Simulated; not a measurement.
Results of a calculation; reference values are marked as such.
N IV, 4 electrons, occupied as [He] 2s1 3d1 (not the ground configuration).

Code: a radial shooting solver on a logarithmic mesh with Libxc functionals. Model: scalar-relativistic Kohn-Sham, Wu-Cohen GGA, spin-polarised, spherical densities, point nucleus; open shells are filled with parallel spins first.

Energy parts (eV):
part                     energy
total                 -1339.010
kinetic                1338.898
electron-nucleus      -2892.529
Hartree                 345.194
exchange-correlation   -130.572

Orbitals (lengths in bohr, moments of r in powers of bohr; <r^-3> diverges for s and p1/2):
orbital  occ.  eigenvalue (eV)   <r^-3>
1s up       1        -466.6787        -
1s down     1        -465.3592        -
2s up       1         -77.6553        -
2p up       0         -67.2030    6.332
3s up       0         -26.7281        -
3d up       1         -21.8673   0.2250
4f up       0         -10.0471  0.02370

The highest occupied level is 3d up at -21.867 eV. The configuration is held as typed, so some empty levels lie below it. The density falls to 0.001 e/bohr^3 at r = 3.56 bohr.

Time and hardware: the run behind this needed 0.06 s on one thread (processor not recorded).
